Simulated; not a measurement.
Species: the caesium ion Cs24+. Configuration: [Ar] 3d10 4s2 4p1 (the NIST ground configuration).

Calculated with a radial shooting solver on a logarithmic mesh with Libxc functionals: Dirac Kohn-Sham, PBE, spin-unpolarised, spherical densities, finite nucleus; open shells fill j = l - 1/2 first; Fermi nuclear charge, rms radius 4.8041 fm.

Energy parts (eV):
part                      energy
total                 -204677.83
kinetic                218402.00
electron-nucleus      -473676.33
Hartree                 55132.57
exchange-correlation    -4536.07

Orbitals (lengths in bohr, moments of r in powers of bohr; r(max) is where P^2 peaks):
orbital,occ.,eigenvalue (eV),r(max),<r^2>,small-component weight
1s1/2,2,-36528.30,0.01678,0.0009250,4.12e-02
2s1/2,2,-6352.572,0.09495,0.01472,8.89e-03
2p1/2,2,-6024.377,0.07263,0.01084,8.92e-03
2p3/2,4,-5670.865,0.07759,0.01211,8.44e-03
3s1/2,2,-1868.090,0.2707,0.09929,2.74e-03
3p1/2,2,-1731.499,0.2570,0.09366,2.69e-03
3p3/2,4,-1661.551,0.2676,0.1009,2.56e-03
3d3/2,4,-1424.288,0.2153,0.08241,2.44e-03
3d5/2,6,-1409.157,0.2184,0.08444,2.41e-03
4s1/2,2,-828.0354,0.6006,0.4276,1.06e-03
4p1/2,1,-774.3602,0.6037,0.4375,1.02e-03
4p3/2,0,-754.3083,0.6215,0.4609,9.91e-04
4d3/2,0,-665.5204,0.6175,0.4710,9.06e-04
4d5/2,0,-661.3282,0.6226,0.4777,8.98e-04
4f5/2,0,-563.3332,0.5485,0.4442,7.15e-04
4f7/2,0,-562.4624,0.5501,0.4464,7.13e-04
5s1/2,0,-468.5411,1.094,1.267,5.65e-04
5p1/2,0,-443.7846,1.117,1.321,5.47e-04
5p3/2,0,-435.1107,1.141,1.373,5.35e-04

The highest occupied level is 4p1/2 at -774.36 eV. Summed over all electrons, <r^2> = 3.020 bohr^2, which gives a Langevin (diamagnetic) susceptibility term of -2.39 x 10^-6 cm^3/mol.

Cost: the calculation behind this took 0.14 s on one thread (processor not recorded).
